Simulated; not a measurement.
**Ligand exchange: AlH2Br + C3H6S → AlH2(SH) + C3H5Br**

Species: AlH2Br `[AlH2][Br]`, singlet; C3H6S (allyl mercaptan) `C=CCS`, singlet; AlH2(SH), singlet; C3H5Br (allyl bromide) `C=CCBr`, singlet. The partners trade Br for SH: Al–Br and C–SH bonds give way to Al–SH and C–Br.

Shapes, held fixed at every level: PBE0-D4/def2-TZVP. Flexible molecules stand in one conformer, not always the lowest. Programs: an electronic-structure code. The zero-point and thermal change to 298 K, harmonic and unscaled (PBE0-D4/def2-TZVP), is -0.9 kJ/mol.

```
               level                    kind  ΔH(298 K) (kJ/mol)  less CCSD(T)/def2-TZVPP core time (sum over the molecules)
    SPW92/def2-TZVPP                     LDA               +39.2                     -2.1                              7.6 s
r2SCAN-D4/def2-TZVPP                meta-GGA               +41.3                      0.0                               27 s
 B3LYP-D4/def2-TZVPP           global hybrid               +40.9                     -0.4                               23 s
  wB97X-V/def2-TZVPP  range-separated hybrid               +45.2                     +3.9                               41 s
        MP2/def2-SVP     perturbation theory               +52.4                    +11.1                                  –
    CCSD(T)/def2-SVP   coupled cluster or CI               +50.3                     +9.0                               18 s
       CCSD/def2-SVP   coupled cluster or CI               +52.1                    +10.8                                  –
  CCSD(T)/def2-TZVPP   coupled cluster or CI               +41.3                      0.0                            4.6 min
```

The highest level, CCSD(T)/def2-TZVPP, gives ΔH(298 K) = +41.3 kJ/mol; the levels span +39.2 to +52.4. The column of differences is taken from that level and isn't an error. No measured value is set beside it here. Relativity is left out for Br unless named. Correlated rows may include outer-core shells of Br, which these sets cover unevenly. Core time is wall time times threads, on shared x86 and Arm servers, and rough.

Timing: 28 timed runs behind this (inputs of 4 to 10 atoms) took 0.5 to 87 s of wall time each (median 3.7 s), on 2 to 4 threads of AMD EPYC 7R13 or Intel Xeon Platinum 8488C (where recorded). Of these: CCSD(T)/def2-SVP single point (4 runs), 0.5 to 2.9 s each; B3LYP-D4/def2-TZVPP single point (4 runs), 2.3 to 3.9 s each; r2SCAN-D4/def2-TZVPP single point (4 runs), 2.1 to 5.5 s each; wB97X-V/def2-TZVPP single point (4 runs), 3.6 to 8 s each; CCSD(T)/def2-TZVPP single point (4 runs), 5.5 to 47 s each; PBE0-D4/def2-TZVP vibrational analysis (4 runs), 32 to 87 s each. Each time covers all that its run computed. Some hosts were shared, so the times are rough. The program was a development build.
